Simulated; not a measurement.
Kohn–Sham single points on C4H8BN, SMILES `B/C(=C\C)N=C`.

```yaml
crystal:
  periodic: [false, false, false]
  atoms:
    - {symbol: B, position_ang: [-1.413419, -0.189739, 0.485527]}
    - {symbol: C, position_ang: [-0.131424, 0.207244, -0.259265]}
    - {symbol: C, position_ang: [0.993315, -0.547583, -0.234371]}
    - {symbol: C, position_ang: [1.294893, -1.725534, 0.608097]}
    - {symbol: N, position_ang: [-0.070124, 1.309820, -1.151074]}
    - {symbol: C, position_ang: [-0.741850, 2.346232, -0.893807]}
    - {symbol: H, position_ang: [-1.424070, -1.101315, 1.256318]}
    - {symbol: H, position_ang: [-2.443263, 0.378655, 0.268972]}
    - {symbol: H, position_ang: [1.786069, -0.237909, -0.916145]}
    - {symbol: H, position_ang: [1.525899, -2.589014, -0.025418]}
    - {symbol: H, position_ang: [0.483718, -1.988749, 1.282606]}
    - {symbol: H, position_ang: [2.198833, -1.536640, 1.197390]}
    - {symbol: H, position_ang: [-1.376199, 2.457678, -0.006289]}
    - {symbol: H, position_ang: [-0.695275, 3.187554, -1.583744]}
basis:
  gaussian: {orbitals: def2-TZVPP}
hamiltonian: {xc: hse06, dispersion: d4}
output: {orbitals: {seedname: orbitals}}
```

```sh
$ dft run in.yaml --threads 4 --pin off --events-out ev --progress --plain
```

It prints (some lines left out):

```
Functional definition: HSE06
1516 factors; their error is unknown
132 factors; integrals over basis functions are off by at most 3.7e-7 eV
mean field evaluation 1: about -6427.1660 eV, gradient 6.3e1 eV
mean field evaluation 2: about -6418.6292 eV, gradient 8.3e1 eV
mean field evaluation 4: about -6436.7313 eV, gradient 6.3e0 eV
mean field evaluation 8: about -6436.8100 eV, gradient 3.2e-1 eV
mean field evaluation 16: about -6436.8043 eV, gradient 4.5e-4 eV
mean field -6436.80431051 eV, -236.5481953884 hartree, gradient 5.9e-5 eV, S^2 0.000000; 0 other end points of the search recorded, 0 dependent functions left out
reference -6436.80435954 eV, -236.5481971903 hartree; 22, 22 occupied and 276, 276 virtual orbitals, 1516 factors
Total energy: -6437.02739373 eV, -236.5563935457 hartree
```

Hardware: 4 threads of a server CPU on a shared host. Wall time 2.3 s, peak host memory 0.8 GiB.

Changing it to `hamiltonian: {xc: {name: revPBE}, dispersion: d4}` (abridged; 1.6 s):

```
Functional definition: revPBE
mean field evaluation 16: about -6443.3867 eV, gradient 1.3e-3 eV
mean field -6443.38667409 eV, -236.7900927884 hartree, gradient 3.1e-5 eV, S^2 0.000000
Total energy: -6444.34568960 eV, -236.8253359585 hartree
```

The same input with `hamiltonian: {xc: {name: BLYP}, dispersion: d4}` (abridged; 1.8 s):

```
Functional definition: BLYP
mean field evaluation 16: about -6442.4430 eV, gradient 9.3e-3 eV
mean field -6442.44296103 eV, -236.7554119733 hartree, gradient 7.3e-5 eV, S^2 0.000000
Total energy: -6443.08030909 eV, -236.7788340823 hartree
```

Changing it to `hamiltonian: {xc: {name: B97M-V}}` (abridged; 4.9 s):

```
Functional definition: B97M-V
mean field evaluation 16: about -6445.5397 eV, gradient 1.1e-3 eV
mean field -6445.53966886 eV, -236.8692138868 hartree, gradient 2.9e-5 eV, S^2 0.000000
Total energy: -6445.53974035 eV, -236.8692165143 hartree
```

With the line `hamiltonian: {xc: {name: wB97M-V}}` and forces (abridged; 7 s):

```
Functional definition: wB97M-V
mean field evaluation 16: about -6442.1738 eV, gradient 1.3e-3 eV
mean field -6442.17377611 eV, -236.7455196098 hartree, gradient 8.4e-5 eV, S^2 0.000000
Total energy: -6442.17383386 eV, -236.7455217321 hartree
Atom 0 force    -0.138852    -0.071745     0.076823 eV/Å
Atom 1 force     0.167856    -0.394707     0.245586 eV/Å
Atom 2 force    -0.168205     0.330059    -0.162071 eV/Å
Atom 3 force     0.098325    -0.277988     0.174537 eV/Å
Atom 4 force    -0.007508     0.324287    -0.281984 eV/Å
Atom 5 force    -0.033507     0.075437     0.021341 eV/Å
Atom 6 force    -0.002307     0.127510    -0.102080 eV/Å
Atom 7 force     0.129574    -0.070751     0.028971 eV/Å
Atom 8 force    -0.066754    -0.019812     0.050974 eV/Å
Atom 9 force    -0.036378     0.077653     0.055932 eV/Å
Atom 10 force     0.082361     0.011417    -0.052689 eV/Å
Atom 11 force    -0.091956    -0.006544    -0.044544 eV/Å
Atom 12 force     0.066701    -0.028570    -0.076149 eV/Å
Atom 13 force     0.000650    -0.076246     0.065354 eV/Å
Dipole moment:     0.138786    -0.051620     0.193263 e Å
```

Changing it to `hamiltonian: {xc: {name: LC-wPBE}}` (abridged; 2 s):

```
Functional definition: LC-wPBE
mean field evaluation 16: about -6440.5345 eV, gradient 1.1e-3 eV
mean field -6440.53446775 eV, -236.6852761387 hartree, gradient 4.1e-5 eV, S^2 0.000000
Total energy: -6440.53446776 eV, -236.6852761390 hartree
```

HSE06 is the plane-wave form, built on full-range PBE exchange.

Hardware used for the timed runs behind this: 4 threads of Intel Xeon Platinum 8559C (where recorded). Some machines were shared, and the program was a development build.
